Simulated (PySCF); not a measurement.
Ethylenetricarbonitrile, C₅HN₃.
Geometry (GFN2-xTB, Å), atoms numbered from 1 in this order:
```xyz
9
C5HN3 angstrom
N      2.726   -1.181    0.326
C      1.865   -0.448    0.136
C      0.826    0.468   -0.102
C     -0.478    0.136    0.016
C     -1.509    1.080   -0.230
N     -2.336    1.844   -0.430
C     -0.915   -1.162    0.387
N     -1.286   -2.203    0.685
H      1.120    1.471   -0.387
```

The closed-shell SCF was solved with PySCF and density fitting under several settings on one GFN2-xTB geometry (grid level 2 and gas phase unless stated).

```json
{"settings": "PBE0/pcSseg-1", "basis functions": "141", "SCF cycles": "15", "E (Eh)": "-354.8350", "HOMO (eV)": "-9.39", "LUMO (eV)": "-4.21", "dipole (D)": "3.05"}
{"settings": "wB97X/pcSseg-1, grid level 4, damping 0.3 at the start, DIIS from the seventh cycle", "basis functions": "141", "SCF cycles": "16", "E (Eh)": "-355.1549", "HOMO (eV)": "-11.59", "LUMO (eV)": "-2.20", "dipole (D)": "3.13"}
{"settings": "BP86/cc-pVDZ, grid level 3, damping 0.1 at the start, DIIS from the seventh cycle", "basis functions": "117", "SCF cycles": "27", "E (Eh)": "-355.3164", "HOMO (eV)": "-8.11", "LUMO (eV)": "-4.79", "dipole (D)": "2.76"}
```

Problem. Estimate the rows for these settings: (1) BLYP/def2-SVPD, IEF-PCM acetone, start guess atom; (2) PW91/pcSseg-1.

Solution. 
```tsv
settings	basis functions	SCF cycles	E (Eh)	HOMO (eV)	LUMO (eV)	dipole (D)
BLYP/def2-SVPD, IEF-PCM acetone, start guess atom	168	14	-354.9785	-7.74	-4.39	4.08
PW91/pcSseg-1	141	17	-355.1433	-8.32	-5.00	2.90
```

Problem. Over all rows, what range does the HOMO–LUMO gap span?

Solution. From 3.32 eV to 9.39 eV.

Problem. And the dipole moment?

Solution. From 2.76 D (BP86/cc-pVDZ, grid level 3, damping 0.1 at the start, DIIS from the seventh cycle) to 4.08 D (BLYP/def2-SVPD, IEF-PCM acetone, start guess atom); the largest is 1.48 times the smallest, and the median is 3.05 D.

Cycle counts include a coarse-grid stage where the run had one. The species at its GFN2-xTB geometry.

Wall time of the runs with 9 atoms in the input: PBE0/pcSseg-1 NMR shielding, 14 s; BLYP/def2-SVPD NMR shielding, 14 s; PW91/pcSseg-1 NMR shielding, 15 s; wB97X/pcSseg-1 NMR shielding, 29 s; BP86/cc-pVDZ indirect spin-spin coupling, 30 s. They ran on one thread of Arm Neoverse V2. This isn't a like-for-like benchmark. The hosts were shared, so the times are rough.
